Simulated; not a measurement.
Polarisability of the seaborgium ion Sg5+, [Rn] 5f14 6d1, at imaginary frequency. Method: scalar-relativistic Kohn-Sham, LDA (Slater exchange, Perdew-Wang correlation), spin-polarised, spherical densities, finite nucleus; open shells are filled with parallel spins first (spin-orbit coupling, left out, can overturn this in heavy ions); Fermi nuclear charge, rms radius 5.97 fm (estimated from 0.836 A^(1/3) + 0.57 fm); computed with a radial shooting solver on a logarithmic mesh with Libxc functionals. Response by self-consistent Sternheimer equations with the Hartree and adiabatic LDA kernel, the relativistic mass of each level held fixed and spin-orbit coupling left out.

w (hartree)  alpha1(iw) (bohr^3)
0.00266                    4.402
0.0143                     4.402
0.0360                     4.398
0.0697                     4.386
0.118                      4.357
0.186                      4.295
0.280                      4.176
0.413                      3.971
0.605                      3.651
0.892                      3.193
1.35                       2.581
2.12                       1.842
3.59                       1.090
6.94                      0.4753
17.5                      0.1145

Static values: alpha1 = 4.403 bohr^3 (0.6524 angstrom^3; uncoupled 7.697). C6 = 25.49, triple-dipole C9 = 75.56 atomic units. One-pole (London) frequency 4 C6 / (3 alpha1^2) = 1.753 hartree, against 1.940 for minus the highest occupied eigenvalue.

Time and hardware: the calculation behind this needed 2.5 s of wall time on one thread (processor not recorded).
